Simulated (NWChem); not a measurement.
AlNH5Cl; SMILES of its parts N.[AlH2][Cl]

```xyz
8

Al    -0.8194    -0.4295     0.0000
H     -1.4911    -0.8317     1.3903
H     -1.4911    -0.8317    -1.3903
Cl     0.2583     1.4377     0.0000
N      0.8315    -1.6565     0.0000
H      1.4117    -1.4738    -0.8213
H      0.5990    -2.6514     0.0000
H      1.4117    -1.4738     0.8213
```
Atoms are numbered in this order, from 1.

Program: NWChem. Pople sets run with spherical d functions. Coordinates come from a PBE0/def2-SVP optimisation. LC-ωPBE (HJS hole) with 6-31G*; x = 1 − exp(−ω/0.25 bohr⁻¹) is a scale chosen for this fit.

```csv
row,x,−ε(HOMO) (eV)
ω = 0.10,0.330,7.62
ω = 0.20,0.551,withheld
ω = 0.25,0.632,9.25
ω = 0.30,0.699,9.65
ω = 0.35,0.753,9.98
```

Q: Fit a straight line of the last column on the one before it, predict the withheld value, and compare with the run.

A: 
1. Means of the 4 shown rows: x = 0.6035, y = 9.125. Slope Σ(x − x̄)(y − ȳ)/Σ(x − x̄)² = 0.5931/0.1071 = 5.539; intercept 5.782.
2. The shown rows scatter about the line by 0.022 (root mean square); the largest residual is -0.03, at ω = 0.25.
3. At x = 0.551 (ω = 0.20; inside the shown range) the line gives 8.83.
4. The run gives 8.79, -0.04 from the line, 1.8 times the scatter.
